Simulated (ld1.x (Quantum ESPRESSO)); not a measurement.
PBE PAW dataset for Cl (Z = 17), scalar-relativistic all-electron reference.

Cl, PAW, made with ld1.x (Quantum ESPRESSO) 7.5 (PBE, scalar-relativistic). Core [Ne], reference 3s2 3p4 (charge +1). Waves: 3s (bound): rcut 0.80, rcutus 0.95 bohr; 3s channel at -2 Ry: rcut 0.80, rcutus 0.95 bohr; 3p (bound): rcut 0.90, rcutus 1.10 bohr; 3p channel at -0.6 Ry: rcut 0.90, rcutus 1.10 bohr. Local part: all-electron potential smoothed inside 0.75 bohr (lloc = -2). Core correction: a·sin(br)/r model core inside 0.70 bohr. Augmentation charge: PSQ, inside the norm-conserving radii.

All-electron outer shells of the reference configuration (PBE, scalar-relativistic, ld1.x):

```tsv
shell	level (eV)	outermost node (bohr)	outermost maximum (bohr)
3s	-32.09	0.55	1.27
3p	-19.43	0.53	1.39
```

Task: Does this generation succeed?

Result: No. ld1.x (Quantum ESPRESSO) 7.5 stopped with "run_pseudo: Errors in PS-KS equation": the pseudo-atom solver did not find the valence states with the expected number of nodes, which is the usual sign of a ghost state. Before that it printed "Warning: n=1, l=0 expected 0 nodes, found 1".

Run time: the run behind this lasted 0.47 s of wall time on one thread (processor not recorded).
